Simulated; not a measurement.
Species: the protactinium ion Pa3+. Configuration: [Rn] 5f2 (the NIST ground configuration). All-electron calculation, scalar-relativistic Kohn-Sham, PBE, spin-unpolarised, spherical densities, point nucleus. Program: a radial shooting solver on a logarithmic mesh with Libxc functionals.

Unscreened Slater integrals over Kohn-Sham orbitals (eV).

F0(5f,5f): 16.691
F2(5f,5f): 8.2021
F4(5f,5f): 5.2953
F6(5f,5f): 3.8626
F0(5f,6p): 14.537
F2(5f,6p): 6.8672
G2(5f,6p): 5.1007
G4(5f,6p): 3.6874
F0(5f,6s): 16.365
G3(5f,6s): 5.6077
F0(5f,5d): 20.150
F2(5f,5d): 9.0969
F4(5f,5d): 5.7184
G1(5f,5d): 10.420
G3(5f,5d): 6.3943
G5(5f,5d): 4.5448
F0(6p,6p): 13.422
F2(6p,6p): 7.3796
F0(6p,6s): 14.582
G1(6p,6s): 9.1654
F0(6p,5d): 16.322
F2(6p,5d): 5.4945
G1(6p,5d): 1.6687
G3(6p,5d): 1.5826
F0(6s,6s): 16.279
F0(6s,5d): 19.137
G2(6s,5d): 3.3872
F0(5d,5d): 26.980
F2(5d,5d): 14.310
F4(5d,5d): 9.7365

Derived for the open shells (J is the average intra-shell exchange parameter used in DFT+U). 5f: F4/F2 = 0.646, F6/F2 = 0.471, J = (286 F2 + 195 F4 + 250 F6)/6435 = 0.6751 eV.

Cost: the run behind this took 0.18 s on one thread (processor not recorded).
